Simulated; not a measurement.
`CC[O][SnH2][CH3]` + `N=CO` → `[CH3][SnH2][O]C=N` + `CCO`  (ligand exchange at the Sn–O bond)

Calculated with an electronic-structure code (gas phase, PBE0-D4/def2-TZVP geometries, no zero-point term in ΔE). CCSD(T)/CBS adds triple-zeta CCSD(T) − MP2 to the extrapolated MP2 energy (def2 sets, frozen cores). This one scheme is used for every species. Functionals use def2-TZVPP. B3LYP here is the variant with VWN-RPA as its local correlation; programs differ in this. def2 core potentials past Kr. For Sn outer-core shells are correlated without core-valence functions, which leaves a few kJ/mol of doubt a bond. Each species was taken in one conformer, which may not be the lowest.

`CC[O][SnH2][CH3]`:

```xyz
15

C    -2.545   -0.227    0.886
C    -1.229    0.516    0.854
O    -0.330   -0.171    0.020
Sn    1.492    0.534   -0.245
C     2.367   -0.879   -1.568
H    -3.265    0.287    1.529
H    -2.965   -0.297   -0.120
H    -2.399   -1.240    1.266
H    -1.397    1.544    0.493
H    -0.832    0.602    1.879
H     1.330    2.108   -0.904
H     2.232    0.601    1.300
H     3.400   -0.609   -1.790
H     2.345   -1.865   -1.105
H     1.795   -0.905   -2.495
```

`N=CO`:

Cartesian coordinates in Å:
```
N 0.387 0.938 0.215
C 0.034 -0.175 -0.253
O -0.749 -1.017 0.428
H 0.979 1.442 -0.437
H 0.295 -0.599 -1.226
H -0.945 -0.589 1.274
```

`[CH3][SnH2][O]C=N`:

Cartesian coordinates in Å:
```
C -1.076 0.926 1.202
Sn 0.467 -0.524 1.007
O 0.175 -1.407 -0.775
C 0.318 -0.750 -1.920
N 0.742 0.418 -2.158
H -2.044 0.426 1.187
H -1.022 1.627 0.370
H -0.966 1.470 2.140
H 0.323 -1.871 2.032
H 2.043 0.134 1.000
H 0.005 -1.366 -2.768
H 1.036 0.917 -1.316
```

`CCO`:

Cartesian coordinates in Å:
```
C -0.562 0.266 0.669
C 0.614 0.085 -0.266
O 0.564 -1.133 -0.982
H -0.464 1.192 1.241
H -0.628 -0.569 1.370
H -1.503 0.319 0.112
H 1.547 0.051 0.301
H 0.686 0.939 -0.954
H -0.252 -1.150 -1.489
```

```json
{"level": "r2SCAN-D4", "ΔE (kcal/mol)": "0.4", "difference from CCSD(T)/CBS": "-0.1"}
{"level": "PBE0-D4", "ΔE (kcal/mol)": "0.5", "difference from CCSD(T)/CBS": "0.0"}
{"level": "B3LYP-D4", "ΔE (kcal/mol)": "0.4", "difference from CCSD(T)/CBS": "-0.1"}
{"level": "ωB97M-V", "ΔE (kcal/mol)": "0.7", "difference from CCSD(T)/CBS": "0.2"}
{"level": "B2PLYP", "ΔE (kcal/mol)": "0.7", "difference from CCSD(T)/CBS": "0.2"}
{"level": "PBE", "ΔE (kcal/mol)": "0.6", "difference from CCSD(T)/CBS": "0.1"}
{"level": "r2SCAN", "ΔE (kcal/mol)": "0.4", "difference from CCSD(T)/CBS": "-0.1"}
{"level": "PBE0", "ΔE (kcal/mol)": "0.7", "difference from CCSD(T)/CBS": "0.2"}
{"level": "B3LYP", "ΔE (kcal/mol)": "0.9", "difference from CCSD(T)/CBS": "0.4"}
{"level": "HF/def2-TZVPP", "ΔE (kcal/mol)": "1.4", "difference from CCSD(T)/CBS": "0.9"}
{"level": "SCS-MP2/def2-TZVPP", "ΔE (kcal/mol)": "0.7", "difference from CCSD(T)/CBS": "0.2"}
{"level": "CCSD/def2-TZVPP", "ΔE (kcal/mol)": "0.7", "difference from CCSD(T)/CBS": "0.2"}
{"level": "HF/def2-QZVPP", "ΔE (kcal/mol)": "1.4", "difference from CCSD(T)/CBS": "0.9"}
{"level": "MP2/def2-QZVPP", "ΔE (kcal/mol)": "0.7", "difference from CCSD(T)/CBS": "0.2"}
{"level": "SCS-MP2/def2-QZVPP", "ΔE (kcal/mol)": "0.8", "difference from CCSD(T)/CBS": "0.3"}
{"level": "CCSD/CBS(def2)", "ΔE (kcal/mol)": "0.8", "difference from CCSD(T)/CBS": "0.3"}
{"level": "CCSD(T)/CBS", "ΔE (kcal/mol)": "0.5", "difference from CCSD(T)/CBS": "0"}
```

Largest T1 diagnostic among the species: 0.014.

In def2-TZVPP, CCSD(T) changes the Hartree–Fock value by −1.0 kcal/mol (the triples alone add −0.3 kcal/mol) and MP2 changes it by −0.8 kcal/mol.

CCSD(T)/CBS has its own doubt, a few kJ/mol and more with outer-core shells, so smaller differences from it don't rank the levels.

Wall times of runs on species here (6 to 15 atoms): PBE0-D4/def2-TZVPP single point (4 runs), 0.85 to 16 s each on 2 to 4 threads, plus one NVIDIA H100 GPU for one of the runs; r2SCAN-D4/def2-TZVPP single point (4 runs), 1.8 to 20 s each on 2 to 4 threads, plus one NVIDIA H100 GPU for one of the runs; wB97M-V/def2-TZVPP single point (4 runs), 3.4 to 21 s each on 2 to 4 threads, plus one NVIDIA H100 GPU for one of the runs; MP2/def2-QZVPP single point (3 runs), 12 s to 2.5 min each on 2 to 4 threads, plus one NVIDIA H100 GPU for one of the runs; PBE0-D4/def2-TZVP relaxation (4 runs), 8 to 72 s each on 2 to 4 threads, plus one NVIDIA H100 GPU for one of the runs; CCSD(T)/def2-QZVPP single point, 9.2 min on 2 threads. They ran on various AMD EPYC and Arm Neoverse processors (where recorded). Some hosts and some GPUs were shared, and the program was a development build.
